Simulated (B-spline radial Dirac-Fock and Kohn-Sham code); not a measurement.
Pu: input and output of one calculation

ΔSCF core binding energies without Breit or QED terms, calculated with an atomic code on a B-spline grid. Keys: rel is the Hamiltonian (dirac, or spin-free x2c and nr, where L3 and M5 stand for the whole 2p and 3d shells), method is hf or an exchange,correlation pair (spin-unpolarised, also for the hole states), nuc the nuclear model, radius_factor scales its radius, rmax is the box in bohr, h the logarithmic mesh step, order the B-spline order, points the quadrature points per cell, c_factor scales the speed of light, and damp, ndamp, maxit and tol steer the iteration. The run stops when the commutator error falls below 10·tol·max(1, Z/10), or the numerical noise floor, and the energy has settled to about 1e-8 Ha; the virial ratio is −V/T.

Input (task.json):

```json
{"items": [{"Z": 94, "q": 0, "cfg": [[1, 0, 2], [2, 0, 2], [2, 1, 6], [3, 0, 2], [3, 1, 6], [3, 2, 10], [4, 0, 2], [4, 1, 6], [4, 2, 10], [4, 3, 14], [5, 0, 2], [5, 1, 6], [5, 2, 10], [5, 3, 6], [6, 0, 2], [6, 1, 6], [7, 0, 2]], "A": 244, "rrms": 5.8948, "do": "settings", "holes": ["K", "L3", "M5"],
  "settings": [{"rel": "dirac", "method": "hf", "nuc": "fermi", "radius_factor": 1.0, "rmax": 45.0, "h": 0.5, "order": 8, "points": 10, "c_factor": 1.0, "maxit": 60, "damp": 0.5, "ndamp": 3, "tol": 1e-08}]}]}
```

Command: `python xray2_run.py task.json out`

Ground-state iterations:

```
iter   energy (Ha)        error
   1   -29641.41173543  5.72e+00
   2   -29648.77227943  9.17e-01
   3   -29653.50087038  2.06e-01
   4   -29653.99085888  8.92e-02
   5   -29654.07866739  3.53e-02
   6   -29654.08940961  1.55e-02
   7   -29654.09093110  5.72e-03
   8   -29654.09153495  3.68e-03
   9   -29654.09167043  3.00e-04
  10   -29654.09167330  5.86e-05
  11   -29654.09167346  1.98e-05
  12   -29654.09167346  8.47e-07
```

The ground state converged in 12 iterations, with total energy -29654.09167 Ha, virial ratio 1.80880 and highest orbital energy -5.13 eV. ΔSCF binding energies: K (1s) 122580.9 eV, L3 (2p3/2) 18124.2 eV, M5 (3d5/2) 3790.9 eV.
